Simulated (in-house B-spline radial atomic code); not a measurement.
## The berkelium ion Bk⁺: [Xe] 4f14 (5d3/2)3 (5d5/2)6 (5f5/2)1 (5f7/2)8 6s2 6p6 7s1 (10d5/2)1 (an excited or competing configuration)

Computed with an all-electron radial atomic-structure program (B-spline basis): Dirac-Hartree-Fock, average of the jj configuration, Fermi nucleus of rms radius 5.81532 fm.

Z_r = [3n² - l(l+1)]/(2<r>); Z_e = n√(-2ε); the last column is Slater's effective charge. Values are occupation-weighted means over j. An effective charge above Z reflects the relativistic contraction of the inner shells.

```tsv
shell	electrons	ε (eV)	<r> (bohr)	Z_r	Z_e	Slater
1s	2	-132580	0.0126	119.03	98.71	96.70
2s	2	-25493	0.05201	115.37	86.57	92.85
2p	6	-21270	0.04909	101.84	79.08	92.85
3s	2	-6651.4	0.1356	99.53	66.33	85.75
3p	6	-5459.9	0.1401	89.23	60.10	85.75
3d	10	-4299	0.1296	81.03	53.33	75.85
4s	2	-1811.7	0.2934	81.79	46.16	69.25
4p	6	-1411.7	0.3153	72.94	40.74	69.25
4d	10	-974.43	0.329	63.83	33.85	57.85
4f	14	-552.39	0.321	56.07	25.49	46.45
5s	2	-443.8	0.6046	62.03	28.56	39.35
5p	6	-312.19	0.6758	54.01	23.95	39.35
5d	9	-161.66	0.7915	43.59	17.24	26.20
6s	2	-84.528	1.33	40.59	14.96	12.45
6p	6	-48.869	1.617	32.78	11.37	12.45
5f	9	-30.687	1.136	27.73	7.51	17.20
7s	1	-17.978	3.366	21.84	8.05	4.20
10d	1	-1.2647	30.93	4.75	3.05	2.00
```

The least bound orbital is 10d5/2 at -1.265 eV, and it is also the most diffuse (<r> = 30.93 bohr). The part-filled 5d shell lies below the filled 6p shell in orbital energy.

For the 1s electron the small component carries 14.4 % of the norm, the zero-frequency Breit interaction raises the level by 616.2 eV, self-energy by 435.9 eV, and vacuum polarisation lowers it by 117.9 eV.

Time and hardware: the run behind this took 9.9 s of wall time on one thread (processor not recorded).
